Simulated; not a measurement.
Reactions of `O=CBF`.

Isolated molecules relaxed with PBE0-D4/def2-TZVP; ΔE leaves out vibrations. CCSD(T)/CBS is the MP2 limit (def2-TZVPP, def2-QZVPP) plus CCSD(T) − MP2 in def2-TZVPP, frozen cores. This one scheme is used for every species. DFT in def2-TZVPP. B3LYP here is the variant with VWN-RPA as its local correlation; programs differ in this. For As outer-core shells are correlated without core-valence functions, which leaves a few kJ/mol of doubt a bond. Scalar relativity is left out up to krypton. Each species was taken in one conformer, which may not be the lowest. Close contacts that the SMILES don't draw, and that count in the energies: F···Al 2.04 Å in `[OH][AlH][S]BF`.

```tsv
reaction	B3LYP-D4 (kJ/mol)	CCSD(T)/CBS(def2) (kJ/mol)
`O=CBF` + CH₃OH → `COBF` + `C=O`	-169	-165
`O=CBF` + `[OH][AlH][SH]` → `[OH][AlH][S]BF` + `C=O`	-96	-104
`O=CBF` + trimethylsilanol → `C[Si](C)(C)OBF` + `C=O`	-174	-170
`O=CBF` + arsine → `FB[AsH2]` + `C=O`	-20	-23
`O=CBF` + `OCS` → `FBOCS` + `C=O`	-172	-167
`O=CBF` + `NC(F)S` → `NC(F)(S)C=O` + `BF`	-9	-8
```

Largest T1 diagnostic: 0.015, for `C=O`.

Wall times of runs on species here: CCSD(T)/def2-QZVPP single point (4 runs), 4.8 s to 2.5 min each. They ran on 2 threads (processor not recorded). Development build of the program.
